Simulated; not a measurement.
# Nudged elastic band run: BClF₂H₂O

The input (input.yaml):

```yaml
crystal:
  periodic: [false, false, false]
  atoms:
    - { symbol: B, position_ang: [0.026239, -0.36601, -0.092461] }
    - { symbol: F, position_ang: [-0.022478, -0.503059, 1.240612] }
    - { symbol: F, position_ang: [1.211321, -0.219658, -0.653095] }
    - { symbol: O, position_ang: [-1.07857, -0.43018, -0.8535] }
    - { symbol: H, position_ang: [-1.886585, -0.522729, -0.333905] }
    - { symbol: Cl, position_ang: [-0.116297, 2.613142, 0.993038] }
    - { symbol: H, position_ang: [0.204769, 1.696094, 1.839411] }
basis:
  gaussian: { orbitals: def2-SVP }
hamiltonian:
  xc: r2scan
neb:
  order_check: false
  images: 5
  f_tol: 0.05
  max_iterations: 60
  final_atoms:
    - { symbol: B, position_ang: [-0.14952162, 0.49426159, -0.34038512] }
    - { symbol: F, position_ang: [0.13322246, -0.12312202, 2.08275163] }
    - { symbol: F, position_ang: [0.94422154, -0.184433, -0.65618132] }
    - { symbol: O, position_ang: [-1.38748965, 0.00747147, -0.49804898] }
    - { symbol: H, position_ang: [-1.38527626, -0.92623516, -0.75004136] }
    - { symbol: Cl, position_ang: [0.03242026, 2.1930222, 0.16867363] }
    - { symbol: H, position_ang: [0.15082227, 0.80663493, 2.13333153] }
  initial_path:
    images:
      - { positions_ang: [[0.026239, -0.36601, -0.092461], [-0.022478, -0.503059, 1.240612], [1.211321, -0.219658, -0.653095], [-1.07857, -0.43018, -0.8535], [-1.886585, -0.522729, -0.333905], [-0.116297, 2.613142, 0.993038], [0.204769, 1.696094, 1.839411]] }
      - { positions_ang: [[0.0167493, -0.24588281, -0.0601997], [-0.01549364, -0.329733, 1.38513151], [1.18773639, -0.15375233, -0.65406322], [-1.12691405, -0.28920012, -0.80240129], [-1.83728381, -0.63106269, -0.38264281], [-0.04149715, 2.42549836, 0.88125169], [0.15510196, 1.49173259, 1.77302382]] }
      - { positions_ang: [[0.0072596, -0.12575563, -0.0279384], [-0.00850927, -0.156407, 1.52965102], [1.16415178, -0.08784665, -0.65503145], [-1.1752581, -0.14822024, -0.75130258], [-1.78798263, -0.73939638, -0.43138063], [0.03330271, 2.23785471, 0.76946539], [0.10543491, 1.28737119, 1.70663664]] }
      - { positions_ang: [[-0.00223011, -0.00562844, 0.0043229], [-0.00152491, 0.016919, 1.67417053], [1.14056717, -0.02194098, -0.65599967], [-1.22360214, -0.00724036, -0.70020386], [-1.73868144, -0.84773007, -0.48011844], [0.10810256, 2.05021107, 0.65767908], [0.05576787, 1.08300978, 1.64024946]] }
      - { positions_ang: [[-0.05132728, 0.16100157, -0.11057977], [0.04339088, -0.02976134, 1.81036423], [1.07511862, -0.07610499, -0.65606022], [-1.27823131, -0.00233642, -0.6328189], [-1.62087971, -0.87389843, -0.57009274], [0.08287513, 2.09781478, 0.49467726], [0.08745267, 0.99088483, 1.80461015]] }
      - { positions_ang: [[-0.10042445, 0.32763158, -0.22548245], [0.08830667, -0.07644168, 1.94655793], [1.00967008, -0.130269, -0.65612077], [-1.33286048, 0.00256752, -0.56543394], [-1.50307799, -0.9000668, -0.66006705], [0.05764769, 2.14541849, 0.33167545], [0.11913747, 0.89875988, 1.96897084]] }
      - { positions_ang: [[-0.14952162, 0.49426159, -0.34038512], [0.13322246, -0.12312202, 2.08275163], [0.94422154, -0.184433, -0.65618132], [-1.38748965, 0.00747147, -0.49804898], [-1.38527626, -0.92623516, -0.75004136], [0.03242026, 2.1930222, 0.16867363], [0.15082227, 0.80663493, 2.13333153]] }
```

Command:

```bash
$ dft run input.yaml --threads 2 --pin off --max-ram 3072MiB --backend cpu --events-out ev --progress --plain --runs-dir out
```

Output, in part (warnings, iteration lines, the closing report on the highest movable image, with atoms numbered from 0):

```
NEB end point (image 0): max|allowed force component| = 1.733e-2 eV/Å (the criterion of neb.relax_end_points is 1.000e-2)
NEB end point (image 6): max|allowed force component| = 2.886e-2 eV/Å (the criterion of neb.relax_end_points is 1.000e-2)
NEB iter   1: max|band force component| = 6.345e0 eV/Å  barrier→ = 2.8670 eV  barrier← = 2.2398 eV  Δτ_max = 0.2000 Å  (188 SCF iters)
NEB iter   2: max|band force component| = 2.670e0 eV/Å  barrier→ = 1.4996 eV  barrier← = 0.8724 eV  Δτ_max = 0.1830 Å  (171 SCF iters)
NEB iter   3: max|band force component| = 1.279e0 eV/Å  barrier→ = 1.3372 eV  barrier← = 0.7099 eV  Δτ_max = 0.0931 Å  (155 SCF iters)
NEB iter   4: max|band force component| = 5.757e-1 eV/Å  barrier→ = 1.2813 eV  barrier← = 0.6540 eV  CI = image 3  Δτ_max = 0.0703 Å  (144 SCF iters)
NEB iter   5: max|band force component| = 3.802e-1 eV/Å  barrier→ = 1.3372 eV  barrier← = 0.7100 eV  CI = image 3  Δτ_max = 0.0273 Å  (151 SCF iters)
NEB iter   6: max|band force component| = 2.096e-1 eV/Å  barrier→ = 1.3327 eV  barrier← = 0.7054 eV  CI = image 3  Δτ_max = 0.0179 Å  (144 SCF iters)
NEB iter   7: max|band force component| = 1.237e-1 eV/Å  barrier→ = 1.3313 eV  barrier← = 0.7041 eV  CI = image 3  Δτ_max = 0.0124 Å  (148 SCF iters)
NEB iter   8: max|band force component| = 5.241e-2 eV/Å  barrier→ = 1.3312 eV  barrier← = 0.7040 eV  CI = image 3  Δτ_max = 0.0055 Å  (142 SCF iters)
NEB iter   9: max|band force component| = 2.041e-2 eV/Å  barrier→ = 1.3312 eV  barrier← = 0.7040 eV  CI = image 3  Δτ_max = 0.0000 Å  (273 SCF iters)
Total energy: -20701.19206253 eV, -760.7547765259 hartree
Atom 0 at    -0.025662     0.235776    -0.048140 Å, force    -0.002267    -0.005788    -0.000953 eV/Å
Atom 1 at    -0.041040    -0.163722     1.503692 Å, force    -0.001328    -0.002478     0.001001 eV/Å
Atom 2 at     1.159257    -0.116886    -0.534903 Å, force    -0.000610     0.003256     0.000916 eV/Å
Atom 3 at    -1.207869    -0.025059    -0.652527 Å, force     0.000393     0.003708    -0.004854 eV/Å
Atom 4 at    -1.661278    -0.813652    -0.335061 Å, force     0.002748    -0.000163     0.005449 eV/Å
Atom 5 at     0.086079     2.179619     0.589101 Å, force     0.001179     0.001922    -0.000694 eV/Å
Atom 6 at     0.028911     0.971525     1.617938 Å, force    -0.000114    -0.000456    -0.000865 eV/Å
Dipole moment:    -0.271619    -0.258827     0.311587 e Å
```

It converged. A vibrational analysis at the climbing image gives 2 clearly imaginary modes (717i, 303i cm⁻¹): a point of higher order, so a lower path passes nearby. The orbitals stay closed-shell, which can raise the energy where a bond breaks towards radicals; this wasn't checked here.

Final band (atoms are numbered from 1 in the order of the input):

| image | path coordinate (Å) | energy (kcal/mol) | B1–F2 (Å) | Cl6–H7 (Å) | B1–Cl6 (Å) |
| --- | --- | --- | --- | --- | --- |
| 0 | 0.00 | 0.0 | 1.34 | 1.29 | 3.17 |
| 1 | 0.51 | 1.9 | 1.35 | 1.29 | 2.86 |
| 2 | 1.01 | 14.1 | 1.40 | 1.33 | 2.42 |
| 3 | 1.52 | 30.7 | 1.60 | 1.59 | 2.05 |
| 4 | 1.94 | 23.2 | 1.92 | 1.91 | 1.87 |
| 5 | 2.36 | 16.2 | 2.25 | 2.19 | 1.80 |
| 6 | 2.79 | 14.5 | 2.52 | 2.41 | 1.78 |

Run time: 120 s on 2 threads of Arm Neoverse V1, on a shared host, peak memory 0.14 GiB.
